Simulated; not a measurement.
Reactions of H5NOS2Si (`N[Si](O)(S)S`).

Calculated with an electronic-structure code (gas phase, PBE0-D4/def2-TZVP geometries, no zero-point term in ΔE). CBS: MP2 limit from def2 TZ/QZ plus the TZ coupled-cluster correction, frozen cores. This one scheme is used for every species, atoms too. For atomizations the MP2-based limit and the directly extrapolated one differ by several kJ/mol either way, and by 10 to 25 for some Ge, Se and Sn compounds, so smaller differences from it don't rank the levels. Open shells (•) are unrestricted, without spin–orbit coupling. Spin–orbit coupling would lower the free atoms: a little for O, S, Si. For Se outer-core shells are correlated without core-valence functions, so the limit isn't a true one: a few kJ/mol of doubt a bond, and 10 to 20 or more in all where bonds break to atoms. Scalar relativity is left out up to krypton. Each species was taken in one conformer, which may not be the lowest.

| reaction | CCSD/CBS(def2) (kcal/mol) | CCSD(T)/CBS(def2) (kcal/mol) |
| --- | --- | --- |
| `N[Si](O)(S)S` → `NO` + `S[Si]S` | 128.7 | 127.9 |
| `N[Si](O)(S)S` + `C=N` → `N=C[Si](N)(O)S` + H₂S | 14.0 | 13.9 |
| `N[Si](O)(S)S` → `N[Si]O` + `SS` | 74.2 | 74.8 |
| `N[Si](O)(S)S` → 5 H• + N• + O• + 2 S• + Si• | 820.8 | 835.9 |
| `N[Si](O)(S)S` + HCl → `O[Si](S)(S)Cl` + NH₃ | -8.5 | -8.8 |
| `N[Si](O)(S)S` + H₂Se → `N[Si](O)(S)[SeH]` + H₂S | -1.3 | -1.3 |
| `N[Si](O)(S)S` → `O[Si]S` + `NS` | 91.4 | 91.6 |
| `N[Si](O)(S)S` + HCl → `N[Si](O)(S)Cl` + H₂S | -10.7 | -10.1 |
| `N[Si](O)(S)S` + H₂ → `O[SiH](S)S` + NH₃ | 10.9 | 11.7 |
| `N[Si](O)(S)S` + CH₄ → `C[Si](N)(O)S` + H₂S | 15.4 | 15.9 |

Largest T1 diagnostic: 0.015, for `S[Si]S`.

Wall-clock times of runs on species here (2 to 12 atoms): PBE0-D4/def2-TZVP relaxation (20 runs), 0.15 s to 2.7 min each on 2 to 4 threads, plus one NVIDIA H100 GPU for one of the runs; PBE0-D4/def2-TZVP vibrational analysis (19 runs), 0.15 s to 2.4 min each on 2 to 4 threads. They ran on various AMD EPYC, Arm Neoverse and Intel Xeon processors (where recorded). Some hosts and some GPUs were shared with other jobs. The program was a development build.
